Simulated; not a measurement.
All-electron atom: Sg4+ in [Rn] 5f14 6d2. Method: scalar-relativistic Kohn-Sham, PBE, spin-polarised, spherical densities, finite nucleus; open shells are filled with parallel spins first (spin-orbit coupling, left out, can overturn this in heavy ions); Fermi nuclear charge, rms radius 5.97 fm (estimated from 0.836 A^(1/3) + 0.57 fm); computed with a radial shooting solver on a logarithmic mesh with Libxc functionals.

Local quantities along the radius. ELF = 1/(1 + alpha^2) is the electron localisation function; alpha = (tau - tau_W)/tau_unif compares the Pauli kinetic energy density with that of the uniform gas (summed over spins); 4 pi r^2 rho is in e/bohr; -r V(r) is the screened charge that the Kohn-Sham potential of spin up presents (atomic units); r v_xc is r times the local exchange-correlation potential of spin up (hartree bohr). tau is taken from the large components.

r (bohr)	ELF	alpha	4 pi r^2 rho	-r V(r)	r v_xc
0.001172	1.000	0.02116	57.48	105.1	-0.2161
0.001354	0.999	0.02385	66.45	104.9	-0.2314
0.001576	0.999	0.02739	76.89	104.7	-0.2492
0.001835	0.999	0.03191	88.23	104.5	-0.2687
0.002136	0.999	0.03779	100.3	104.2	-0.2898
0.002467	0.998	0.04510	112.0	104.0	-0.3111
0.002872	0.997	0.05545	124.4	103.7	-0.3347
0.003344	0.995	0.06978	136.1	103.3	-0.3590
0.003893	0.992	0.09009	146.6	102.8	-0.3835
0.004496	0.986	0.1178	154.5	102.4	-0.4064
0.005234	0.975	0.1610	160.1	101.8	-0.4293
0.006093	0.951	0.2266	162.3	101.2	-0.4503
0.007093	0.903	0.3279	160.8	100.4	-0.4687
0.008192	0.817	0.4731	156.3	99.66	-0.4834
0.009537	0.674	0.6950	149.6	98.73	-0.4962
0.0111	0.509	0.9830	142.8	97.68	-0.5068
0.01292	0.383	1.268	138.5	96.50	-0.5171
0.01505	0.335	1.409	139.8	95.18	-0.5343
0.01738	0.364	1.322	147.9	93.79	-0.5700
0.02023	0.466	1.071	163.9	92.17	-0.6334
0.02355	0.601	0.8152	184.8	90.38	-0.7101
0.02742	0.706	0.6446	204.7	88.38	-0.7834
0.03166	0.750	0.5769	216.4	86.28	-0.8393
0.03686	0.730	0.6087	216.2	83.86	-0.8773
0.04291	0.628	0.7700	203.0	81.20	-0.8916
0.04996	0.466	1.071	184.6	78.30	-0.8886
0.05769	0.358	1.339	173.2	75.34	-0.8908
0.06716	0.377	1.285	176.9	72.01	-0.9463
0.07819	0.518	0.9655	195.0	68.49	-1.066
0.09102	0.658	0.7206	212.8	64.74	-1.182
0.1051	0.697	0.6601	212.7	61.01	-1.243
0.1224	0.607	0.8053	189.7	56.89	-1.239
0.1425	0.414	1.190	158.3	52.63	-1.189
0.1659	0.331	1.421	142.8	48.28	-1.181
0.1915	0.452	1.102	150.3	44.20	-1.312
0.223	0.642	0.7470	163.8	39.91	-1.468
0.2596	0.709	0.6414	157.1	35.69	-1.533
0.3022	0.624	0.7762	124.6	31.64	-1.471
0.3518	0.400	1.224	86.62	27.80	-1.327
0.4063	0.289	1.570	66.01	24.34	-1.230
0.473	0.432	1.148	62.53	21.01	-1.343
0.5507	0.617	0.7877	63.76	17.86	-1.470
0.6411	0.636	0.7561	58.34	14.96	-1.505
0.7404	0.563	0.8808	47.49	12.54	-1.460
0.8619	0.482	1.036	35.58	10.40	-1.387
1.003	0.466	1.071	26.29	8.713	-1.332
1.168	0.505	0.9897	19.23	7.433	-1.294
1.349	0.534	0.9335	13.59	6.536	-1.244
1.57	0.505	0.9895	8.555	5.852	-1.154
1.828	0.402	1.219	4.780	5.368	-1.024
2.128	0.260	1.687	2.369	5.016	-0.8629
2.458	0.143	2.445	1.097	4.771	-0.7062
2.862	0.065	3.798	0.4354	4.604	-0.5811
3.331	0.024	6.428	0.1502	4.522	-0.5159
3.878	0.006	12.66	0.04244	4.443	-0.4419
4.479	0.001	29.30	0.009896	4.322	-0.3212
5.214	0.000	91.10	0.001507	4.189	-0.1888
6.07	0.000	379.0	0.0001507	4.093	-0.09323

On this mesh the ELF has minima near r = 0.015, 0.058, 0.17, 0.41, 1.0 bohr, which separate the shells, and maxima near 0.032 (0.75), 0.11 (0.70), 0.26 (0.71), 0.64 (0.64), 1.3 (0.53).

Run time: the calculation behind this took 0.38 s of wall time on one thread (processor not recorded).
